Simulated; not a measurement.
Program: an electronic-structure code. Geometries: PBE0-D4/def2-TZVP. ΔE: electronic, gas phase. CCSD(T)/CBS adds triple-zeta CCSD(T) − MP2 to the extrapolated MP2 energy (def2 sets, frozen cores). This one scheme is used for every species. Functionals use def2-TZVPP. B3LYP here is the variant with VWN-RPA as its local correlation; programs differ in this. For Se outer-core shells are correlated without core-valence functions, which leaves a few kJ/mol of doubt a bond. Scalar relativity is left out up to krypton. Each species was taken in one conformer, which may not be the lowest.

Consider the formal exchange of groups at the Si–C bond: `C[SiH](O)[SeH]` + SiH₄ → `O[SiH]([SiH3])[SeH]` + CH₄.

| level | ΔE (kJ/mol) |
| --- | --- |
| B3LYP | 7.6 |
| HF/def2-TZVPP | 20.5 |
| MP2/def2-TZVPP | 15.1 |
| SCS-MP2/def2-TZVPP | 16.2 |

(1) What does CCSD(T)/CBS give? (Estimate.)

Largest T1 diagnostic among the species: 0.011.

## Answers

(1) Computed: +8.5 kJ/mol. The listed levels differ from it by -0.9, 12.0, 6.6, 7.7 kJ/mol.

In def2-TZVPP, CCSD(T) changes the Hartree–Fock value by −9.8 kJ/mol (the triples alone add −2.0 kJ/mol) and MP2 changes it by −5.4 kJ/mol. From PBE to PBE0 (25 % exact exchange), in def2-TZVPP and without D4, ΔE moves by +5.3 kJ/mol.

CCSD(T)/CBS has its own doubt, a few kJ/mol and more with outer-core shells, so smaller differences from it don't rank the levels.

Wall times of runs on species here (5 to 10 atoms): PBE0-D4/def2-TZVPP single point (4 runs), 0.25 to 4 s each; CCSD(T)/def2-TZVPP single point (4 runs), 0.55 s to 3.1 min each. They ran on 2 to 4 threads of Arm Neoverse V1 or Intel Xeon 6975P-C (where recorded). Some hosts were shared, so the times are rough. The program was a development build.
